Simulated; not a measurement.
`CC/C=[CH]/[AlH2]` + `O[SiH2][AlH2]` → `[AlH2][O][SiH2][AlH2]` + `C=CCC`  (ligand exchange at the Al–C bond)

Program: an electronic-structure code. Geometries: PBE0-D4/def2-TZVP. ΔE: electronic, gas phase. CCSD(T)/CBS adds triple-zeta CCSD(T) − MP2 to the extrapolated MP2 energy (def2 sets, frozen cores). DFT in def2-TZVPP. B3LYP here is the variant with VWN-RPA as its local correlation; programs differ in this. Each species was taken in one conformer, which may not be the lowest.

```
             level  ΔE (kcal/mol)  difference from CCSD(T)/CBS
               PBE          -32.9                          2.9
            r2SCAN          -35.6                          0.2
              PBE0          -33.9                          1.9
             B3LYP          -36.6                         -0.8
     HF/def2-TZVPP          -39.1                         -3.3
    MP2/def2-TZVPP          -35.9                         -0.1
SCS-MP2/def2-TZVPP          -36.8                         -1.0
   CCSD/def2-TZVPP          -36.5                         -0.7
SCS-MP2/def2-QZVPP          -36.9                         -1.1
    CCSD/CBS(def2)          -36.5                         -0.7
       CCSD(T)/CBS          -35.8                            0
```

Largest T1 diagnostic among the species: 0.013.

In def2-TZVPP, CCSD(T) changes the Hartree–Fock value by +3.3 kcal/mol (the triples alone add +0.7 kcal/mol) and MP2 changes it by +3.2 kcal/mol. From PBE to PBE0 (25 % exact exchange), in def2-TZVPP and without D4, ΔE moves by −0.9 kcal/mol.

CCSD(T)/CBS has its own doubt, a few kJ/mol and more with outer-core shells, so smaller differences from it don't rank the levels.

Wall-clock times of runs on species here (8 to 14 atoms): PBE0-D4/def2-TZVPP single point (4 runs), 1.9 to 4.2 s each on 2 to 4 threads; MP2/def2-QZVPP single point (4 runs), 20 to 33 s each on 2 to 4 threads; PBE0-D4/def2-TZVP vibrational analysis (3 runs), 1.8 to 2.8 min each on 2 threads; CCSD(T)/def2-TZVPP single point (4 runs), 46 s to 6.9 min each on 2 to 4 threads. They ran on various Arm Neoverse processors (where recorded). Some hosts were shared, so the times are rough. The program was a development build.
